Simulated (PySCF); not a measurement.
Cost of excited-state runs on `Fc1cccc2cc[nH]c12`, C8H6FN

Geometry:
```json
{"atom": "F1", "x (Å)": "-0.344", "y (Å)": "2.575", "z (Å)": "-0.612"}
{"atom": "C2", "x (Å)": "-0.597", "y (Å)": "1.269", "z (Å)": "-0.468"}
{"atom": "C3", "x (Å)": "-1.881", "y (Å)": "0.801", "z (Å)": "-0.283"}
{"atom": "C4", "x (Å)": "-2.108", "y (Å)": "-0.584", "z (Å)": "-0.136"}
{"atom": "C5", "x (Å)": "-1.069", "y (Å)": "-1.499", "z (Å)": "-0.173"}
{"atom": "C6", "x (Å)": "0.245", "y (Å)": "-1.029", "z (Å)": "-0.362"}
{"atom": "C7", "x (Å)": "1.536", "y (Å)": "-1.647", "z (Å)": "-0.453"}
{"atom": "C8", "x (Å)": "2.450", "y (Å)": "-0.642", "z (Å)": "-0.643"}
{"atom": "N9", "x (Å)": "1.807", "y (Å)": "0.570", "z (Å)": "-0.677"}
{"atom": "C10", "x (Å)": "0.465", "y (Å)": "0.365", "z (Å)": "-0.508"}
{"atom": "H11", "x (Å)": "-2.704", "y (Å)": "1.517", "z (Å)": "-0.253"}
{"atom": "H12", "x (Å)": "-3.133", "y (Å)": "-0.933", "z (Å)": "0.009"}
{"atom": "H13", "x (Å)": "-1.263", "y (Å)": "-2.567", "z (Å)": "-0.058"}
{"atom": "H14", "x (Å)": "1.758", "y (Å)": "-2.710", "z (Å)": "-0.385"}
{"atom": "H15", "x (Å)": "3.531", "y (Å)": "-0.698", "z (Å)": "-0.759"}
{"atom": "H16", "x (Å)": "2.242", "y (Å)": "1.472", "z (Å)": "-0.804"}
```

PySCF with density fitting, on 1 thread of an Arm Neoverse V2, shared host. Command: `OMP_NUM_THREADS=1 python excited_run.py task.json out`

How long does each of these runs take, and how much memory?
- first hyperpolarisability, CAM-B3LYP/aug-cc-pVDZ; writes grids
- excited states, wB97X-D/aug-cc-pVDZ; Tamm-Dancoff; spin-orbit couplings; 6 states; 5 triplets; quadratic response for 4 states; IEF-PCM toluene
- excited states, wB97X-D/aug-cc-pVDZ; Tamm-Dancoff; spin-orbit couplings; 6 states; 5 triplets; quadratic response for 4 states; writes grids
- excited states, CAM-B3LYP/aug-cc-pVDZ; two-photon moments; 8 states; quadratic response for 6 states; 0 triplets


```tsv
run	level	basis functions	wall time	peak memory (GiB)
first hyperpolarisability	CAM-B3LYP/aug-cc-pVDZ	284	68 s	1.2
excited states	wB97X-D/aug-cc-pVDZ	284	65 s	1.2
excited states	wB97X-D/aug-cc-pVDZ	284	70 s	1.1
excited states	CAM-B3LYP/aug-cc-pVDZ	284	83 s	1.2
```
Times from a shared host are rough.
